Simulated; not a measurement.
Results of a calculation; reference values are marked as such.
Problem. These are the eigenvalues of the occupied orbitals of an atom or ion with whole-number occupations (eV). Level of theory: non-relativistic Kohn-Sham, TASK exchange with Perdew-Wang LDA correlation, spin-polarised, spherical densities, point nucleus; meta-GGA in the generalised Kohn-Sham scheme (a radial shooting solver on a logarithmic mesh with Libxc functionals).

orbital  eigenvalue
1s down   -97659.90
1s up     -97659.87
2s up     -18220.26
2s down   -18219.61
2p up     -17662.14
2p down   -17661.73
3s up     -5741.568
3s down   -5729.059
3p up     -5474.560
3p down   -5463.245
3d up     -4976.588
3d down   -4968.530
4s up     -2452.876
4s down   -2442.323
4p up     -2329.495
4p down   -2318.662
4d up     -2103.727
4d down   -2091.877
4f up     -1809.198

Which element is it, and in what charge state? The configuration may be excited. Open shells, if any, are filled with parallel spins first.

Solution. Z = 90, thorium, charge +40: Th40+ in [Kr] 4d10 4f4. The list shows which subshells hold electrons but not how many an open one holds; the 1s level, -3588.9 hartree, gives Z - s = 84.7 by -(Z - s)^2/2, which with screening narrows Z to a few neighbours, and the depths of the outer levels then fix element, charge and occupations together.

The calculation behind this took 0.11 s of wall time on one thread (processor not recorded).
